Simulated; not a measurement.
Reactions of CH₆F₂Si₂ (`FC(F)([SiH3])[SiH3]`).

Calculated with an electronic-structure code (gas phase, PBE0-D4/def2-TZVP geometries, no zero-point term in ΔE). CCSD(T)/CBS is the MP2 limit (def2-TZVPP, def2-QZVPP) plus CCSD(T) − MP2 in def2-TZVPP, frozen cores. This one scheme is used for every species, atoms too. For atomizations the MP2-based limit and the directly extrapolated one differ by several kJ/mol either way, and by 10 to 25 for some Ge, Se and Sn compounds, so smaller differences from it don't rank the levels. DFT in def2-TZVPP. No spin–orbit coupling; open shells (•) take unrestricted orbitals. Spin–orbit coupling would lower the free atoms: a little for C, F, Si. Bonds to Br, Ga are less sure, by a few kJ/mol each and by 10 to 20 or more in all where they break to atoms, as the def2 sets lack core-valence functions. Scalar relativity is left out up to krypton. Each species was taken in one conformer, which may not be the lowest.

| reaction | B2PLYP (kJ/mol) |
| --- | --- |
| `FC(F)([SiH3])[SiH3]` + `S[SiH2]S` → `[SiH3]S[SiH2]S` + `FC(F)[SiH3]` | -90 |
| `FC(F)([SiH3])[SiH3]` → C• + 2 F• + 6 H• + 2 Si• | 3478 |
| `FC(F)([SiH3])[SiH3]` + `[CH3][Ga]([CH3])[OH]` → `[CH3][Ga]([CH3])[O][SiH3]` + `FC(F)[SiH3]` | -138 |
| `FC(F)([SiH3])[SiH3]` → `FC(F)[SiH3]` + `[SiH2]` | 201 |
| `FC(F)([SiH3])[SiH3]` + H₂O → `OC(F)([SiH3])[SiH3]` + H–F | -7 |
| `FC(F)([SiH3])[SiH3]` + HCl → `FC([SiH3])([SiH3])Cl` + H–F | -12 |
| `FC(F)([SiH3])[SiH3]` + H₂ → `FC(F)[SiH3]` + SiH₄ | -57 |
| `FC(F)([SiH3])[SiH3]` + HCl → `FC(F)([SiH3])Cl` + SiH₄ | 13 |
| `FC(F)([SiH3])[SiH3]` + `CO[SiH](O)Br` → `CO[Si](O)([SiH3])Br` + `FC(F)[SiH3]` | -24 |
| `FC(F)([SiH3])[SiH3]` → `F[C]F` + disilane | 201 |

**Question.** Give the CCSD(T)/CBS values in the same order. (Estimate.)

**Answer.** Computed: -93, 3532, -133, 208, -11, -25, -48, 18, -25, 207 kJ/mol.

Largest T1 diagnostic: 0.017, for `F[C]F`.

Wall times of runs on species here (2 to 14 atoms): CCSD(T)/def2-QZVPP single point (7 runs), 0.15 to 17 s each on 2 threads, plus one NVIDIA H100 GPU for one of the runs; PBE0-D4/def2-TZVP vibrational analysis (15 runs), 0.15 s to 3.1 min each on 2 to 4 threads, plus one NVIDIA H100 GPU for one of the runs. They ran on various AMD EPYC and Arm Neoverse processors (where recorded). Some hosts and some GPUs were shared with other jobs. The program was a development build.
